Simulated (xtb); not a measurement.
C4H7, charge +1, singlet, from a rough starting geometry (a state made from the parent by changing its charge); GFN2-xTB (xtb).

Input for xtb:
```
$ xtb mol.xyz --gfn 2 --chrg 1 --opt vtight --json

# file mol.xyz
11

C     -0.32773120     1.36263499    -0.47127718
C      0.06619404     0.11291304     0.04065659
C      1.42851424    -0.14597383     0.00089429
C     -0.95175909    -0.85475721     0.35192814
H     -1.32509433     1.60201517    -0.72357830
H      0.42260791     2.06710396    -0.76278762
H      1.82689591    -1.11937129     0.24250531
H      2.17457048     0.63409620    -0.26033863
H     -1.83408285    -0.42237745     0.70487714
H     -1.06262386    -1.64579681    -0.43150523
H     -0.48015644    -1.52831729     1.22568842
```

The log (banner, timings and long lists left out):

```
   ID    Z sym.   atoms
    1    6 C      1-4
    2    1 H      5-11

           -------------------------------------------------
          |                Calculation Setup                |
           -------------------------------------------------

           -------------------------------------------------
          |                 G F N 2 - x T B                 |
           -------------------------------------------------

          ...................................................
          :                      SETUP                      :
          :.................................................:
          :  # basis functions                  23          :
          :  # atomic orbitals                  23          :
          :  # shells                           15          :
          :  # electrons                        22          :
          :  max. iterations                   250          :
          :  Hamiltonian                  GFN2-xTB          :
          :  restarted?                      false          :
          :  GBSA solvation                  false          :
          :  PC potential                    false          :
          :  electronic temp.          300.0000000     K    :
          :  accuracy                    1.0000000          :
          :  -> integral cutoff          0.2500000E+02      :
          :  -> integral neglect         0.1000000E-07      :
          :  -> SCF convergence          0.1000000E-05 Eh   :
          :  -> wf. convergence          0.1000000E-03 e    :
          :  Broyden damping             0.4000000          :
          :  net charge                          1          :
          :  unpaired electrons                  0          :
          ...................................................

 iter      E             dE          RMSdq      gap      omega  full diag
   1    -11.7372234 -0.117372E+02  0.613E+00    2.31       0.0  T
   2    -11.7689767 -0.317533E-01  0.363E+00    1.19       1.0  T
   3    -11.7578011  0.111756E-01  0.128E+00    0.97       1.0  T
   4    -11.7021862  0.556149E-01  0.239E+00    0.96       1.0  T
   5    -11.7704387 -0.682525E-01  0.191E-01    0.99       1.0  T
   6    -11.7706432 -0.204529E-03  0.604E-02    0.90       1.0  T
   7    -11.7706401  0.312037E-05  0.268E-02    0.92       1.1  T
   8    -11.7706442 -0.416184E-05  0.546E-03    0.90       5.5  T
   9    -11.7706444 -0.203331E-06  0.233E-03    0.91      12.9  T
  10    -11.7706445 -0.131169E-07  0.524E-04    0.91      57.5  T
  11    -11.7706445 -0.114171E-08  0.157E-04    0.91     192.3  T

   *** convergence criteria satisfied after 11 iterations ***

         :::::::::::::::::::::::::::::::::::::::::::::::::::::
         ::                     SUMMARY                     ::
         :::::::::::::::::::::::::::::::::::::::::::::::::::::
         :: total energy             -11.563087651364 Eh    ::
         :: gradient norm              0.122286482676 Eh/a0 ::
         :: HOMO-LUMO gap              0.906084375514 eV    ::
         ::.................................................::
         :: SCC energy               -11.770640640494 Eh    ::
         :: -> isotropic ES            0.106581473406 Eh    ::
         :: -> anisotropic ES         -0.020190391934 Eh    ::
         :: -> anisotropic XC          0.017929577687 Eh    ::
         :: -> dispersion             -0.003980007043 Eh    ::
         :: repulsion energy           0.207552989130 Eh    ::
         :: add. restraining           0.000000000000 Eh    ::
         :: total charge               1.000000000000 e     ::
         :::::::::::::::::::::::::::::::::::::::::::::::::::::

      -----------------------------------------------------------
     |                   =====================                   |
     |                        A N C O P T                        |
     |                   =====================                   |
[...]
 * total energy  :   -11.5755212 Eh     change       -0.1243353E-01 Eh
 * total energy  :   -11.5767806 Eh     change       -0.1259438E-02 Eh
 * total energy  :   -11.5772733 Eh     change       -0.4927116E-03 Eh
 * total energy  :   -11.5773053 Eh     change       -0.3200217E-04 Eh
 * total energy  :   -11.5773320 Eh     change       -0.2669542E-04 Eh
 * total energy  :   -11.5773543 Eh     change       -0.2222254E-04 Eh
 * total energy  :   -11.5773676 Eh     change       -0.1336397E-04 Eh
 * total energy  :   -11.5773831 Eh     change       -0.1549048E-04 Eh
 * total energy  :   -11.5773867 Eh     change       -0.3584361E-05 Eh
 * total energy  :   -11.5773873 Eh     change       -0.5926249E-06 Eh
 * total energy  :   -11.5773876 Eh     change       -0.3106894E-06 Eh
 * total energy  :   -11.5773877 Eh     change       -0.6098558E-07 Eh
   *** GEOMETRY OPTIMIZATION CONVERGED AFTER 13 ITERATIONS ***
         :: total energy             -11.577387655842 Eh    ::
[...]
        11        2.0000           -0.6447100             -17.5435 (HOMO)
        12                         -0.6035371             -16.4231 (LUMO)
        13                         -0.4335529             -11.7976
        14                         -0.1360073              -3.7009
        15                         -0.0858433              -2.3359
        16                         -0.0679035              -1.8477
        17                         -0.0104753              -0.2850
        18                          0.0089683               0.2440
        19                          0.0315256               0.8579
        20                          0.0413640               1.1256
        21                          0.0625973               1.7034
        22                          0.2480496               6.7498
        23                          0.2700649               7.3488
      -------------------------------------------------------------
                  HL-Gap            0.0411729 Eh            1.1204 eV
             Fermi-level           -0.6241214 Eh          -16.9832 eV

     #   Z          covCN         q      C6AA      α(0)
     1   6 C        2.860     0.023    27.495     8.595
     2   6 C        2.938     0.094    25.905     8.347
     3   6 C        2.860     0.023    27.484     8.593
     4   6 C        3.759    -0.148    23.410     6.898
     5   1 H        0.925     0.170     1.264     1.758
     6   1 H        0.925     0.161     1.320     1.797
     7   1 H        0.925     0.171     1.261     1.756
     8   1 H        0.925     0.161     1.317     1.795
     9   1 H        0.925     0.108     1.710     2.045
    10   1 H        0.924     0.125     1.575     1.963
    11   1 H        0.925     0.112     1.682     2.028

 Mol. C6AA /au·bohr⁶  :        828.796169
 Mol. C8AA /au·bohr⁸  :      19282.614152
 Mol. α(0) /au        :         45.574108

Wiberg/Mayer (AO) data.
largest (>0.10) Wiberg bond orders for each atom

 ---------------------------------------------------------------------------
     #   Z sym  total        # sym  WBO       # sym  WBO       # sym  WBO
 ---------------------------------------------------------------------------
     1   6 C    3.778 --     2 C    1.444     5 H    0.954     6 H    0.954
                             3 C    0.360
     2   6 C    3.965 --     3 C    1.449     1 C    1.444     4 C    1.045
     3   6 C    3.775 --     2 C    1.449     7 H    0.954     8 H    0.954
                             1 C    0.360
     4   6 C    3.968 --     2 C    1.045     9 H    0.968    11 H    0.961
                            10 H    0.931
     5   1 H    0.971 --     1 C    0.954
     6   1 H    0.974 --     1 C    0.954
     7   1 H    0.971 --     3 C    0.954
     8   1 H    0.974 --     3 C    0.954
     9   1 H    0.988 --     4 C    0.968
    10   1 H    0.984 --     4 C    0.931
    11   1 H    0.988 --     4 C    0.961
 ---------------------------------------------------------------------------

Topologies differ in total number of bonds
Writing topology from bond orders to xtbtopo.mol

molecular dipole:
                 x           y           z       tot (Debye)
 q only:        0.517       0.527      -0.261
   full:        0.611       0.615      -0.306       2.337
molecular quadrupole (traceless):
                xx          xy          yy          xz          yz          zz
 q only:        3.514      -0.546       2.287      -0.028      -3.470      -5.801
  q+dip:        4.445      -0.952       2.849       0.067      -4.339      -7.294
   full:        3.212      -0.749       2.114       0.117      -3.118      -5.326

optimized geometry written to: xtbopt.xyz

           -------------------------------------------------
          | TOTAL ENERGY              -11.577387655842 Eh   |
          | GRADIENT NORM               0.000095092639 Eh/α |
          | HOMO-LUMO GAP               1.120371440926 eV   |
           -------------------------------------------------
```
